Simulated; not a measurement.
Reactions of `CB[SiH2][AlH2]`.

Gas-phase electronic energies from the program, PBE0-D4/def2-TZVP geometries. CCSD(T)/CBS adds triple-zeta CCSD(T) − MP2 to the extrapolated MP2 energy (def2 sets, frozen cores). This one scheme is used for every species. Each species was taken in one conformer, which may not be the lowest.

Q: Order these by ΔE at CCSD(T)/CBS, lowest first. (An estimate is asked.)
A. `CB[SiH2][AlH2]` + `BO` → `BOB[SiH2][AlH2]` + CH₄
B. `CB[SiH2][AlH2]` + `O[SiH3]` → `[AlH2][SiH2]O[SiH3]` + `BC`
C. `CB[SiH2][AlH2]` + `C[SiH2]N` → `CBN[SiH2]C` + `[AlH2][SiH3]`
D. `CB[SiH2][AlH2]` + H₂O → `OB[SiH2][AlH2]` + CH₄
E. `CB[SiH2][AlH2]` + PH₃ → `[AlH2][SiH2]P` + `BC`
F. `CB[SiH2][AlH2]` + H–F → `[F][AlH2]` + `CB[SiH3]`
G. `CB[SiH2][AlH2]` + NH₃ → `CB[SiH2]N` + `[AlH3]`
H. `CB[SiH2][AlH2]` + H₂O → `CB[SiH2]O` + `[AlH3]`

A: F (-171.2 kJ/mol), C (-144.8 kJ/mol), D (-131.2 kJ/mol), A (-104.5 kJ/mol), B (-94.1 kJ/mol), H (-55.8 kJ/mol), E (-25.5 kJ/mol), G (-16.5 kJ/mol).

Largest T1 diagnostic: 0.017, for `BOB[SiH2][AlH2]`.

Wall times of runs on species here: PBE0-D4/def2-TZVP vibrational analysis (20 runs), 0.8 s to 4.4 min each. They ran on 2 to 4 threads of various AMD EPYC, Arm Neoverse and Intel Xeon processors (where recorded). Some shared hosts; development build.
